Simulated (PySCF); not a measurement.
B(Cl)3(OH2) (BCl₃H₂O), SMILES ClB(Cl)Cl.O (of its parts, which are bonded in the computed structure), neutral, multiplicity 1. Atoms are numbered in the order given.

```xyz
7

B     -0.0607    -0.0364     0.0000
Cl     0.4163     0.8293     1.5293
Cl     0.2243    -1.8040     0.0000
Cl     0.4163     0.8293    -1.5293
O     -1.7235     0.1592     0.0000
H     -1.9372     0.6905    -0.7875
H     -1.9372     0.6905     0.7875
```
Charge 0, spin multiplicity 1.

Coordinates come from a ωB97X-D3(BJ)/def2-SVP optimisation. The structure was generated by enumeration; whether it is a known compound was not checked.

All values below come from TDA-B3LYP/def2-SVPD in PySCF 2.14.0.

Vertical excitations. Isolated molecule, no solvent. State labels are in the subgroup Cs.

| state | symmetry | energy (eV) | λ (nm) | f | main pairs |
|---|---|---|---|---|---|
| S1 | A" | 6.08 | 204 | 0.000 | HOMO→LUMO 99 % |
| S2 | A' | 6.56 | 189 | 0.003 | HOMO−1→LUMO 99 % |
| S3 | A" | 6.70 | 185 | 0.006 | HOMO−2→LUMO 99 % |
| S4 | A' | 7.14 | 174 | 0.024 | HOMO−3→LUMO 96 % |
| S5 | A" | 7.17 | 173 | 0.007 | HOMO−4→LUMO 98 % |
| S6 | A' | 7.52 | 165 | 0.167 | HOMO−5→LUMO 98 % |
| S7 | A' | 7.72 | 161 | 0.001 | HOMO→LUMO+1 95 % |
| S8 | A" | 7.76 | 160 | 0.000 | HOMO→LUMO+2 92 % |
| S9 | A" | 8.17 | 152 | 0.003 | HOMO−1→LUMO+1 94 % |
| S10 | A' | 8.27 | 150 | 0.038 | HOMO−1→LUMO+2 68 %, HOMO−2→LUMO+1 14 %, HOMO→LUMO+4 11 % |
| T1 | A" | 6.04 | 205 | 0 | HOMO→LUMO 99 % |
| T2 | A' | 6.46 | 192 | 0 | HOMO−1→LUMO 97 % |
| T3 | A" | 6.58 | 189 | 0 | HOMO−2→LUMO 96 % |
| T4 | A' | 7.05 | 176 | 0 | HOMO−3→LUMO 93 % |
Triplets are in the Tamm–Dancoff approximation.
